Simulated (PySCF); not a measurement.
**How does the mean 1H shielding change from PBE0/pcSseg-2 to KT3/pcSseg-2?**

Settings: PySCF, density fitting, no solvent, no relativity; the PBE0-D3(BJ)/def2-TZVP geometry of a molecule is the same in every run. Shieldings use GIAOs. PBE0: 25 % exact exchange; KT3: no exact exchange.

Mean 1H shielding (ppm):

```
    molecule  PBE0/pcSseg-2  KT3/pcSseg-2
CC(C)C(=O)Cl          30.04         30.09
   CSc1cccs1          26.68         26.81
  ONc1ccccc1          24.79         25.12
C[C@H](O)C#N          29.65         29.75
  CCCC(=O)Cl          29.84         29.89
   C=CC(N)=O          25.72         26.01
   CSc1ccsc1          26.79         26.97
     CCN=C=O          29.45         29.48
  COc1ccncc1          25.40             ?
    C1=NCCO1          26.98         27.06
```

**Question.** Predict the missing value of `COc1ccncc1` from the other molecules.

**Answer.** The functional change moves the other 9 molecules by +0.14 ppm on average (standard deviation 0.11), which puts `COc1ccncc1` at 25.40 + 0.14 = 25.54 ppm. A straight line through the pairs, y = 0.952x + 1.46, gives 25.65 ppm. The run gave 25.66 ppm: the mean change misses by 0.12, the line by 0.01 ppm.

**Question.** Which of the two rules would one have trusted beforehand?

**Answer.** Leaving out each listed molecule in turn and predicting it from the rest, the mean change misses by 0.097 ppm on average and the line by 0.054; so the fitted line, and for `COc1ccncc1` it was the closer one.

**Question.** Is the change the same for all, and does it alter the order of the molecules?

**Answer.** Among the 9 molecules with both values given it runs from +0.03 ppm for `CCN=C=O` to +0.33 ppm for `ONc1ccccc1`; `COc1ccncc1` moves by +0.26 ppm, inside this range. The change is of one sign for all of them. No pair among the 9 changes order.

Neither level serves as a reference here, and other classes of molecule may behave otherwise.

Wall-clock times with 10 to 15 atoms in the input: PBE0/pcSseg-2 NMR shielding (10 runs), 17 s to 2.3 min each; KT3/pcSseg-2 NMR shielding (10 runs), 24 s to 2.2 min each. They ran on 1 to 2 threads of various AMD EPYC, Arm Neoverse and Intel Xeon processors. This isn't a like-for-like benchmark. The hosts were shared with other jobs, which can slow a run.
